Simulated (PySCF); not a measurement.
A side-by-side comparison of computed properties.

First species: C4H9N3Si.
Numbering: `[H]/[N:8]=[CH:7]\[CH2:6][NH:5][CH2:4][SiH2:3][C:2]#[N:1]` (hydrogens: H9, H10 on Si3; H11, H12 on C4; H13 on N5; H14, H15 on C6; H16 on C7; H17 on N8)

Second species: C4H9N3Si.
Atom-mapped SMILES: `[CH3:1][SiH:2]([CH3:3])[n:4]1[cH:5][cH:6][n:7][n:8]1` (hydrogens: H9, H10, H11 on C1; H12 on Si2; H13, H14, H15 on C3; H16 on C5; H17 on C6)

Cartesian coordinates in Å at the GFN2-xTB level; atoms count from 1:
```
atom  x, y, z in Å
C1    -1.519    1.474    0.801
Si2   -0.887    0.208   -0.456
C3    -1.679   -1.499   -0.238
N4     0.843    0.005   -0.118
C5     1.951    0.155   -0.879
C6     3.001   -0.143   -0.047
N7     2.489   -0.456    1.161
N8     1.220   -0.367    1.114
H9    -2.592    1.616    0.714
H10   -1.304    1.141    1.813
H11   -1.044    2.442    0.667
H12   -0.919    0.698   -1.841
H13   -1.325   -2.207   -0.982
H14   -2.760   -1.446   -0.319
H15   -1.436   -1.904    0.741
H16    1.899    0.448   -1.906
H17    4.055   -0.153   -0.233
```

Levels: PBE0/def2-SVPD for dipole moment, HOMO energy, LUMO energy, HOMO–LUMO gap, static isotropic polarisability and electronic spatial extent ⟨r²⟩ about the centre of nuclear charge; TDDFT PBE0/def2-SVPD for lowest singlet excitation; TDA PBE0/def2-SVPD for lowest triplet excitation (Tamm–Dancoff); GFN2-xTB for rotational constant A and rotational constant C. Geometries: GFN2-xTB. Each species is one conformer at its optimised geometry, gas phase, non-relativistic unless stated; the electronic structure was computed with PySCF and density fitting.

Dipoles, sizes and rotational constants follow the conformer. The torsions of the flexible species, by atom-mapped SMILES:
- `[H]/[N:8]=[CH:7]\[CH2:6][NH:5][CH2:4][SiH2:3][C:2]#[N:1]`: C2–Si3–C4–N5 -179°, Si3–C4–N5–C6 -176°, C4–N5–C6–C7 175°, N5–C6–C7–N8 -13°
- `[CH3:1][SiH:2]([CH3:3])[n:4]1[cH:5][cH:6][n:7][n:8]1`: C1–Si2–N4–C5 -123°

Problem. Which has the higher rotational constant A?

Solution. The first: 6.648 GHz against 3.395 GHz, a difference of 3.253 GHz.

Problem. Which has the higher ⟨r²⟩?

Solution. The first: 2004 bohr² against 1209 bohr², a difference of 795 bohr².

Problem. Which of the two has the higher T1 energy, and by how much?

Solution. The second: 4.60 eV against 4.37 eV, a difference of 0.23 eV.

Problem. Which has the higher static isotropic polarisability?

Solution. The first: 93.9 au against 90.3 au, a difference of 3.6 au.

Problem. Which has the higher S1 energy?

Solution. The second: 5.54 eV against 5.23 eV, a difference of 0.31 eV.

Problem. Which has the higher LUMO energy?

Solution. The second: -0.15 eV against -0.65 eV, a difference of 0.50 eV.

Problem. Which of the two has the higher rotational constant C, and by how much?

Solution. The second: 1.097 GHz against 0.523 GHz, a difference of 0.574 GHz.

Problem. Which of the two has the higher HOMO–LUMO gap, and by how much?

Solution. The second: 7.30 eV against 6.76 eV, a difference of 0.54 eV.

On the first: The polarisability is 13.91 Å³ as a volume (1 au = 0.148185 Å³), or 1.38 au for each of the 68 electrons. In atomic units the dipole is 0.82 e·bohr (1 au = 2.5417 D).

On the second: The dipole matches unit charges of opposite sign 0.86 Å apart (1 e·Å = 4.8032 D). S1 lies 1.76 eV below the HOMO–LUMO gap; its leading configuration is HOMO→LUMO, weight 0.98.

Of two timed runs behind this (TDDFT PBE0/def2-SVPD; inputs of 17 atoms), the shorter took 50 s of wall time and the longer 2.4 min, on one thread of Arm Neoverse V2 (where recorded). Some hosts were shared, so the times are rough.
